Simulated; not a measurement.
Np4+, 89 electrons, occupied as [Hg] 5f3 6p5 6d1 (not the ground configuration). Method: scalar-relativistic Kohn-Sham, LDA (Slater exchange, Perdew-Zunger correlation), spin-unpolarised, spherical densities, point nucleus; computed with a radial shooting solver on a logarithmic mesh with Libxc functionals.

Normalised radial functions P(r) = r R(r), r in bohr:

r	6d	7p
0.0026	0.0001	0.0054
0.003027	0.0002	0.0069
0.003552	0.0003	0.0088
0.004168	0.0004	0.0112
0.004852	0.0006	0.0141
0.005694	0.0010	0.0178
0.006682	0.0015	0.0224
0.007779	0.0022	0.0276
0.009129	0.0033	0.0342
0.01071	0.0049	0.0418
0.01247	0.0072	0.0499
0.01464	0.0106	0.0592
0.01717	0.0155	0.0687
0.01999	0.0219	0.0771
0.02346	0.0312	0.0842
0.02753	0.0436	0.0877
0.03205	0.0588	0.0859
0.03762	0.0786	0.0765
0.04414	0.1019	0.0577
0.05139	0.1262	0.0303
0.06031	0.1513	-0.0072
0.07077	0.1712	-0.0496
0.08239	0.1797	-0.0875
0.09668	0.1705	-0.1149
0.1135	0.1361	-0.1185
0.1321	0.0771	-0.0924
0.155	-0.0094	-0.0336
0.1819	-0.1083	0.0460
0.2118	-0.1932	0.1194
0.2485	-0.2463	0.1652
0.2916	-0.2376	0.1538
0.3395	-0.1615	0.0828
0.3984	-0.0194	-0.0376
0.4675	0.1534	-0.1625
0.5443	0.2999	-0.2367
0.6387	0.3847	-0.2274
0.7495	0.3616	-0.1182
0.8726	0.2325	0.0505
1.024	0.0080	0.2370
1.202	-0.2585	0.3623
1.399	-0.4973	0.3741
1.642	-0.6838	0.2549
1.926	-0.7709	0.0242
2.243	-0.7536	-0.2415
2.632	-0.6464	-0.4910
3.088	-0.4850	-0.6363
3.595	-0.3230	-0.6453
4.219	-0.1800	-0.5365
4.951	-0.0836	-0.3667
5.764	-0.0332	-0.2114
6.764	-0.0100	-0.0954
7.938	-0.0023	-0.0336
9.241	-0.0004	-0.0096
10.84	0.0000	-0.0019

6d: eigenvalue -34.579 eV, 3 radial nodes at r = 0.153, 0.406, 1.03 bohr, <r> = 2.27 bohr, 90 % of the charge inside 3.27 bohr. 7p (empty): eigenvalue -24.297 eV, 5 radial nodes at r = 0.0586, 0.166, 0.380, 0.836, 1.95 bohr, <r> = 3.52 bohr, 90 % of the charge inside 4.92 bohr.

Time and hardware: the calculation behind this took 0.22 s on one thread (processor not recorded).
